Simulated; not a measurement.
Species: Rn31+. Configuration: [Kr] 4d10 4f9. Calculated with a radial shooting solver on a logarithmic mesh with Libxc functionals: Dirac Kohn-Sham, exchange-only PBE, spin-unpolarised, spherical densities, finite nucleus; open shells fill j = l - 1/2 first; Fermi nuclear charge, rms radius 5.6915 fm.

Radial electron density D(r) = 4 pi r^2 rho(r):

```
   r/bohr * D(r) (the largest magnitude, 163, reaches the edge; | marks zero)
 0.002218 |              *
 0.002501 |                 *
  0.00282 |                   *
 0.003205 |                      *
 0.003613 |                         *
 0.004074 |                            *
 0.004593 |                               *
 0.005179 |                                 *
 0.005886 |                                    *
 0.006637 |                                       *
 0.007483 |                                        *
 0.008437 |                                          *
 0.009513 |                                          *
  0.01081 |                                          *
  0.01219 |                                          *
  0.01374 |                                        *
   0.0155 |                                       *
  0.01747 |                                      *
  0.01986 |                                     *
  0.02239 |                                      *
  0.02525 |                                       *
  0.02846 |                                          *
  0.03209 |                                              *
  0.03618 |                                                  *
  0.04113 |                                                     *
  0.04637 |                                                      *
  0.05228 |                                                     *
  0.05895 |                                                  *
  0.06646 |                                               *
  0.07554 |                                            *
  0.08517 |                                           *
  0.09603 |                                             *
   0.1083 |                                                *
   0.1221 |                                                   *
   0.1387 |                                                  *
   0.1564 |                                              *
   0.1764 |                                       *
   0.1989 |                                *
   0.2242 |                            *
   0.2548 |                            *
   0.2873 |                              *
    0.324 |                               *
   0.3653 |                              *
   0.4118 |                        *
   0.4643 |                 *
   0.5278 |          *
    0.595 |     *
   0.6709 |  *
   0.7564 |*
   0.8529 *
   0.9694 *
    1.093 *
    1.232 *
```

D(r) has 4 maxima, at r = 0.00998, 0.0464, 0.128, 0.324 bohr, and minima at 0.0199, 0.0825, 0.239 bohr, inside which lie 2.04, 11.01, 30.24 electrons.

The run behind this took 0.1 s on one thread (processor not recorded).
